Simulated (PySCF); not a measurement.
Gas-phase reaction: 4 CH₃SiH₃ + 2 C₂F₅ = 3 (CH₃)₂SiF₂ + 2 CHF₂ + SiH₄

Computed with PySCF and rigid-rotor harmonic-oscillator thermochemistry at 1 bar. † marks an energy on the PBE0/def2-TZVP geometry and frequencies; other levels use their own. CCSD(T) freezes the core. 6-31G* has spherical d functions here. Open shells (unrestricted): C₂F₅ (multiplicity 2), CHF₂ (multiplicity 2); the rest are closed-shell singlets. B3LYP is the form with VWN-RPA correlation. C₂F₅, CHF₂: computed as isolated molecules; such fragments, hydroxides, amides, oligomers or adducts are transient or little studied in the gas. CCSD(T) isn't extrapolated to the basis-set limit. The harmonic model lacks anharmonicity and excited electronic states, which grow with temperature; levels with a mode under 35 cm⁻¹ are left out. Internal rotation in CH₃SiH₃, C₂F₅, (CH₃)₂SiF₂ is treated as a harmonic vibration of one conformer, which makes the entropy rough.

ΔH° and ΔS° at 298 K: B3LYP/6-31G* -1144 kJ, 21 J/K; B3LYP/def2-TZVP† -1264 kJ, 28 J/K; CCSD(T)/def2-SVP† -1087 kJ, 28 J/K.

**Question.** With the heat capacities included, give log10 K (1 bar) at 500, 1000, 1600, 1800, 2000 K from B3LYP/6-31G*, B3LYP/def2-TZVP†, CCSD(T)/def2-SVP†.

**Answer.** 
```csv
T (K),B3LYP/6-31G*,B3LYP/def2-TZVP†,CCSD(T)/def2-SVP†
500,120.6,133.5,115.0
1000,60.7,67.4,58.2
1600,38.1,42.5,36.7
1800,33.9,37.8,32.7
2000,30.5,34.1,29.5
```
